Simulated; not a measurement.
Q: The mean radii <r> (bohr) of the occupied orbitals of an atom or ion are listed with their occupations. Method: non-relativistic Kohn-Sham, BLYP, spin-polarised, spherical densities, point nucleus; computed with a radial shooting solver on a logarithmic mesh with Libxc functionals.

| orbital | occ. | <r> |
|---|---|---|
| 1s down | 1 | 0.01496 |
| 1s up | 1 | 0.01496 |
| 2s up | 1 | 0.06240 |
| 2s down | 1 | 0.06240 |
| 2p up | 3 | 0.05256 |
| 2p down | 3 | 0.05256 |
| 3s up | 1 | 0.1542 |
| 3s down | 1 | 0.1542 |
| 3p up | 3 | 0.1459 |
| 3p down | 3 | 0.1459 |
| 3d up | 5 | 0.1259 |
| 3d down | 5 | 0.1259 |
| 4s up | 1 | 0.3237 |
| 4s down | 1 | 0.3237 |
| 4p up | 3 | 0.3216 |
| 4p down | 3 | 0.3215 |
| 4d up | 5 | 0.3145 |
| 4d down | 5 | 0.3145 |
| 4f up | 7 | 0.2953 |
| 4f down | 7 | 0.2953 |
| 5s up | 1 | 0.6508 |
| 5s down | 1 | 0.6504 |
| 5p up | 3 | 0.6725 |
| 5p down | 3 | 0.6721 |
| 5d up | 5 | 0.7292 |
| 5d down | 5 | 0.7291 |
| 6s up | 1 | 1.428 |
| 6s down | 1 | 1.437 |
| 6p up | 3 | 1.573 |
| 6p down | 3 | 1.585 |
| 5f up | 7 | 0.9350 |
| 5f down | 4 | 0.9410 |

Name the element and its charge. Open shells, if any, are filled with parallel spins first.

A: Z = 101, mendelevium, charge +4: Md4+ in [Rn] 5f11. The 1s radius gives Z: for a bare nucleus <r> = 1.5/Z, 0.01485 bohr for Z = 101, and screening makes it slightly larger (0.01496 here). The occupations add up to 97, and the charge is Z minus that.

Timing: the run behind this took 0.33 s of wall time on one thread (processor not recorded).
